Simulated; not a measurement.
Au(NCMe)Br (C2H3AuBrN): single points at one geometry.

```yaml
crystal:
  periodic: [false, false, false]
  atoms:
    - {symbol: Au, position_ang: [-0.008995, 0.016451, -2.790214]}
    - {symbol: N, position_ang: [-0.004341, 0.010715, -0.806220]}
    - {symbol: C, position_ang: [0.000162, 0.000857, 0.362580]}
    - {symbol: C, position_ang: [0.005566, -0.009729, 1.812315]}
    - {symbol: H, position_ang: [0.270345, 0.993767, 2.202584]}
    - {symbol: H, position_ang: [0.746834, -0.743723, 2.188101]}
    - {symbol: H, position_ang: [-0.996128, -0.287754, 2.197980]}
    - {symbol: Br, position_ang: [-0.013442, 0.019416, -5.167136]}
basis:
  gaussian: {orbitals: def2-TZVPD, initial_orbitals: start.molden}
hamiltonian: {xc: pbe, dispersion: d4}
scf: {omitted_lower_state_checks: [starts]}
output: {orbitals: {seedname: orbitals}}
```

The file start.molden holds the orbitals of an earlier run on this structure, at another level or in another basis.

```sh
$ dft run in.yaml --threads 4 --pin off --events-out ev --progress --plain --max-ram 3916MiB
```

It prints (some lines left out):

```
Functional definition: PBE
1468 factors; their error is unknown
mean field evaluation 1: about -77341.9201 eV, gradient 1.4e1 eV
mean field evaluation 2: about -77342.1286 eV, gradient 2.7e-1 eV
mean field evaluation 4: about -77342.1042 eV, gradient 1.1e-3 eV
mean field -77342.10422994 eV, -2842.2699060891 hartree, gradient 2.4e-5 eV, S^2 0.000000; 0 other end points of the search recorded, 0 dependent functions left out
reference -77342.10428831 eV, -2842.2699082342 hartree; 38, 38 occupied and 200, 200 virtual orbitals, 1468 factors
Total energy: -77342.28041838 eV, -2842.2763808948 hartree
Checks for a lower state left out: starts
```

Run time 2.7 s (4 threads of Arm Neoverse V2 on a shared host).

As the first input, with `gaussian: {orbitals: def2-TZVP, initial_orbitals: start.molden}`, `hamiltonian: {xc: r2scan, dispersion: d4}`, `output: {forces: true, orbitals: {seedname: orbitals}}` (abridged; 4.5 s):

```
Functional definition: r2SCAN
mean field -77355.00999788 eV, -2842.7441843132 hartree, gradient 1.6e-5 eV, S^2 0.000000
Total energy: -77355.05284746 eV, -2842.7457590062 hartree
Atom 0 force    -0.000177     0.000016    -0.132243 eV/Å
Atom 1 force     0.008445    -0.021765     1.791910 eV/Å
Atom 2 force    -0.007372     0.019527    -1.666055 eV/Å
Atom 3 force     0.001415    -0.003734     0.325130 eV/Å
Atom 4 force    -0.125779    -0.475201    -0.232223 eV/Å
Atom 5 force    -0.351490     0.348414    -0.225289 eV/Å
Atom 6 force     0.474509     0.132374    -0.230018 eV/Å
Atom 7 force     0.000449     0.000369     0.368788 eV/Å
Dipole moment:     0.006163    -0.009882     2.181145 e Å
Checks for a lower state left out: starts
```

First input, but with `gaussian: {orbitals: def2-TZVP, initial_orbitals: start.molden}`, `hamiltonian: {xc: {name: B2PLYP}}` and without the key `output` (abridged; 5.5 s):

```
Functional definition: B2PLYP
mean field -77326.27121711 eV, -2841.6880535997 hartree, gradient 1.5e-6 eV, S^2 0.000000
12 core orbitals not correlated: weight in the atoms' cores, before any rotation towards them, 1.000 or more for the frozen orbitals, at most 0.000 for the correlated occupied ones
second order -40.40970212 eV of doubles, -0.00000000 eV of singles
Total energy: -77337.18200719 eV, -2842.0890177396 hartree
Checks for a lower state left out: starts
```

First input, but with `gaussian: {orbitals: def2-TZVP, initial_orbitals: start.molden}`, `hamiltonian: {xc: {name: wB97X-V}}` (abridged; 8 s):

```
Functional definition: wB97X-V
mean field -77347.31470611 eV, -2842.4613875568 hartree, gradient 2.0e-5 eV, S^2 0.000000
Total energy: -77347.31470389 eV, -2842.4613874749 hartree
Checks for a lower state left out: starts
```

Geometry: PBE-D4/def2-SVP.

In the def2 sets Au takes a core potential; there is no spin–orbit coupling. Correlated methods freeze 12 core orbitals; core or outer-core shells of Au, Br are correlated, in sets that lack core-valence functions.
